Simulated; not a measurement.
`B[CH2][SnH2][Cl]` and `B[CH2][SnH]([Cl])[Cl]` differ in one atom or group.

PBE0-D4/def2-TZVP geometries, multiplicity 1. Each molecule was computed in one conformer, which needn't be the lowest.

Elements past krypton have def2 core potentials.

| property | `B[CH2][SnH2][Cl]` |
| --- | --- |
| LUMO energy (ωB97M-V/def2-TZVPP) / eV | 0.35 |
| LUMO energy (PBE/def2-TZVPP) / eV | -2.45 |
| size of the dipole moment (B3LYP/def2-TZVPP) / D | 2.30 |
| LUMO energy (B3LYP/def2-TZVPP) / eV | -1.75 |
| HOMO–LUMO gap (PBE/def2-TZVPP) / eV | 4.79 |
| HOMO–LUMO gap (PBE0/def2-TZVPP) / eV | 6.94 |

Task: What does the change do to each property? (Best estimate.)

Result: Computed: 
```csv
property,`B[CH2][SnH]([Cl])[Cl]`,shift
LUMO energy (ωB97M-V/def2-TZVPP) / eV,-0.01,-0.36
LUMO energy (PBE/def2-TZVPP) / eV,-2.87,-0.42
size of the dipole moment (B3LYP/def2-TZVPP) / D,3.08,0.78
LUMO energy (B3LYP/def2-TZVPP) / eV,-2.17,-0.42
HOMO–LUMO gap (PBE/def2-TZVPP) / eV,4.54,-0.25
HOMO–LUMO gap (PBE0/def2-TZVPP) / eV,6.74,-0.20
```

With PBE0 the HOMO falls by 0.22 eV and the LUMO falls by 0.41 eV, so the gap narrows by about 0.19 eV. PBE moves the HOMO by -0.18 eV and ωB97M-V by -0.20 eV. Dipoles are sizes alone; their direction can turn.

B3LYP here is the variant with VWN-RPA as its local correlation; programs differ in this.

Positive LUMOs are unbound, so they and the gaps depend on the basis.

Wall-clock times of runs on species here (10 atoms): PBE0-D4/def2-TZVPP single point (2 runs), 3.1 to 4.6 s each; B97M-V/def2-TZVPP single point, 14 s; wB97M-V/def2-TZVPP single point (2 runs), 12 to 17 s each; PBE0-D4/def2-TZVP relaxation (2 runs), 39 to 45 s each; PBE0-D4/def2-TZVP vibrational analysis, 4.1 min. They ran on 4 threads of Arm Neoverse V1 (where recorded). Some hosts were shared, and the program was a development build.
